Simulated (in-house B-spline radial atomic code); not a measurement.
RPA and G0W0 for Rf3+, [Rn] 5f14 7s1, highest spin, as one setting changes: the share of exact exchange in the PBE hybrid start. A dash marks a level of low quasi-particle weight. Computed with an all-electron radial atomic-structure program (B-spline basis): all electrons, scalar-relativistic (spin-free one-electron X2C), finite nucleus, each spin shell either full or empty, empty states to l = 9 with an (l + 1/2)⁻⁴ tail; G0W0 by contour deformation at full frequency.

Without the two-electron picture change, the correlation of inner shells comes somewhat too large for so heavy an element.

RPA overbinds a lone outer s electron by self-correlation, and G0W0 tends to as well.

```json
{"share of exact exchange in the PBE hybrid start": "0", "mean-field level (eV)": "-28.300", "G0W0 level (eV)": "7s up -32.45", "RPA correlation (Eh)": "-9.9336"}
{"share of exact exchange in the PBE hybrid start": "0.1", "mean-field level (eV)": "-28.589", "G0W0 level (eV)": "7s up -32.40", "RPA correlation (Eh)": "-9.8657"}
{"share of exact exchange in the PBE hybrid start": "0.2", "mean-field level (eV)": "-28.877", "G0W0 level (eV)": "7s up -32.35", "RPA correlation (Eh)": "-9.8012"}
{"share of exact exchange in the PBE hybrid start": "0.3", "mean-field level (eV)": "-29.163", "G0W0 level (eV)": "7s up -32.29", "RPA correlation (Eh)": "-9.739"}
{"share of exact exchange in the PBE hybrid start": "0.4", "mean-field level (eV)": "-29.449", "G0W0 level (eV)": "7s up -32.24", "RPA correlation (Eh)": "-9.6786"}
{"share of exact exchange in the PBE hybrid start": "0.5", "mean-field level (eV)": "?", "G0W0 level (eV)": "?", "RPA correlation (Eh)": "?"}
{"share of exact exchange in the PBE hybrid start": "0.6", "mean-field level (eV)": "?", "G0W0 level (eV)": "?", "RPA correlation (Eh)": "?"}
{"share of exact exchange in the PBE hybrid start": "0.7", "mean-field level (eV)": "-30.30", "G0W0 level (eV)": "7s up -32.09", "RPA correlation (Eh)": "-9.5065"}
{"share of exact exchange in the PBE hybrid start": "0.8", "mean-field level (eV)": "-30.58", "G0W0 level (eV)": "7s up -32.05", "RPA correlation (Eh)": "-9.4518"}
{"share of exact exchange in the PBE hybrid start": "0.9", "mean-field level (eV)": "-30.86", "G0W0 level (eV)": "7s up -32.00", "RPA correlation (Eh)": "-9.3983"}
{"share of exact exchange in the PBE hybrid start": "1", "mean-field level (eV)": "-31.13", "G0W0 level (eV)": "7s up -31.96", "RPA correlation (Eh)": "-9.3459"}
```

(1) What belongs in the row for 0.6?

(2) What belongs in the row for 0.5?

Results:

(1) mean-field level (eV): -30.02; G0W0 level (eV): 7s up -32.14; RPA correlation (Eh): -9.5625.

(2) mean-field level (eV): -29.733; G0W0 level (eV): 7s up -32.19; RPA correlation (Eh): -9.6198.

Timing: 10 timed runs behind this needed 28 to 32 s of wall time each (median 29 s), on one thread (processor not recorded).
